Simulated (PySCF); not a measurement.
Structure problem from calculated spectra and properties.

Elements present: C, H, N and Si. Monoisotopic mass: 141.0722 u.

| Quantity | Value |
| --- | --- |
| 13C NMR | chemical shifts (computed TMS as zero) by class: 162.7 (1 C), 158.1 (1 C), 15.6 (1 C), -0.9 (2 C) ppm [GIAO PBE0/pcSseg-1] |
| 1H NMR | chemical shifts (computed TMS as zero) by class: 7.91 (1 H), 5.44 (1 H), 2.60 (3 H), 0.50 (6 H) ppm [GIAO PBE0/pcSseg-1] |
| Dipole | 3.21 D [PBE0/pcSseg-1] |
| Rotational structure | rotational constants A, B, C: 2.181, 1.030, 0.895 GHz [GFN2-xTB] |
| NMR, other nuclei | isotropic shieldings of nuclei other than C and H, by class: -69 (1 N), -27 (1 N), 31 (1 N), 359 (1 Si) ppm [GIAO PBE0/pcSseg-1] |

The electronic properties come from PySCF, for the isolated species, density fitting. Levels stand in brackets. Isolated species at its GFN2-xTB geometry (one conformer only). Each NMR value is the plain mean over a class of atoms that symmetry, rotation or inversion makes alike.

Problem. Which formula fits the mass and the elements?

Solution. C5H11N3Si (calculated 141.0722). No other formula that holds each of these elements comes within 0.0003 u with a fitting electron parity and a possible valence count.

Problem. What is the compound? Reason from the data.

Solution. Numbering: `[CH3:1][c:2]1[n:3][cH:4][n:5][n:6]1[SiH:7]([CH3:8])[CH3:9]`. Its formula, C5H11N3Si, gives 3 degrees of unsaturation: 1 ring and 2 π bonds in the structure found (Kekulé form). 5 carbons fall into 4 classes; from least to most shielded: substituted aromatic carbon [C2] (162.7 ppm), aromatic CH next to a ring nitrogen [C4] (158.1 ppm), benzylic-type carbon [C1] (15.6 ppm), Si-methyl carbon [C8/C9] (-0.9 ppm, 2 C). Hydrogen classes from least to most shielded: 1 H on an aromatic CH next to a ring nitrogen, C4 (7.91 ppm), 1 H on an SiH silicon, Si7 (5.44 ppm), 3 H on a benzylic-type carbon, C1 (2.60 ppm, a mean of values up to 0.6 ppm apart in this geometry), 6 H on 2 Si-methyl carbons, C8/C9 (0.50 ppm, a mean of values up to 1.3 ppm apart in this geometry). The other shieldings belong to: -69 ppm, pyridine-type nitrogen [N5]; -27 ppm, pyridine-type nitrogen [N3]; 31 ppm, pyrrole-type nitrogen [N6]; 359 ppm, SiH silicon [Si7]. The optimised geometry has point group C1 and is an asymmetric top. Structure: `Cc1ncnn1[SiH](C)C`. Computed isomers that give other values at the same levels: `CC(C)n1ncc([SiH3])n1` (13C chemical shifts (computed TMS as zero) by class: 147.6 (1 C), 137.4 (1 C), 57.9 (1 C), 25.4 (2 C) ppm); `CCCn1nncc1[SiH3]` (13C chemical shifts (computed TMS as zero) by class: 147.9 (1 C), 127.6 (1 C), 54.1 (1 C), 31.1 (1 C), 13.4 (1 C) ppm); `Cc1cnn([SiH](C)C)n1` (13C chemical shifts (computed TMS as zero) by class: 151.1 (1 C), 140.6 (1 C), 13.1 (1 C), -1.3 (2 C) ppm). The assignments are read from this structure; whether some other isomer fits the data as well wasn't checked.

Shape of the structure used: `[CH3:1][c:2]1[n:3][cH:4][n:5][n:6]1[SiH:7]([CH3:8])[CH3:9]`: N5–N6–Si7–C8 -49°.

Time and hardware: 4 timed runs behind this (PBE0/pcSseg-1 NMR shielding; inputs of 20 atoms) needed 42 s to 2.4 min of wall time each, on one thread of Arm Neoverse N1 or Arm Neoverse V2 (where recorded). Some hosts were shared with other jobs, which can slow a run.
